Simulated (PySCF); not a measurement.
H₄Al₂F₂, singlet, at a GFN2-xTB geometry (such geometries of metal compounds can be far from the true shape). Base run: PBE0/6-31G*, polarisability (PySCF).

Input for PySCF:
```python
from pyscf import gto, scf, dft
from pyscf.prop import polarizability

mol = gto.M(
    atom='''
Al    1.401740   -0.005015   -0.012570
Al   -1.401740    0.005015    0.012570
F     0.004040    1.171536   -0.016914
H     2.065590    0.012566    1.363771
H     2.040658   -0.027258   -1.400593
F    -0.004040   -1.171536    0.016914
H    -2.040658    0.027258    1.400593
H    -2.065590   -0.012566   -1.363771
''',
    basis='6-31g*',
    charge=0,
    spin=0,
    verbose=4,
)

mf = dft.RKS(mol)
mf.xc = 'pbe0'
mf.kernel()
alpha = mf.Polarizability().polarizability()[2, 2]
print('alpha_zz =', alpha)
```

The base was run again with changes. Order these runs by alpha_zz (bohr³), lowest first: basis = cc-pVDZ | basis = aug-cc-pVDZ | basis = STO-3G | basis = def2-SVPD | functional = lda,vwn | functional = hf.

basis = STO-3G (alpha_zz (bohr³) 21.62), functional = hf (alpha_zz (bohr³) 39.47), basis = cc-pVDZ (alpha_zz (bohr³) 45.12), functional = lda,vwn (alpha_zz (bohr³) 45.50), basis = def2-SVPD (alpha_zz (bohr³) 52.62), basis = aug-cc-pVDZ (alpha_zz (bohr³) 53.67)…

Finite-field rows take the second difference of the energy in a field along z; a small field with loose convergence shows SCF noise divided by the square of the field, and a large one adds hyperpolarisability.
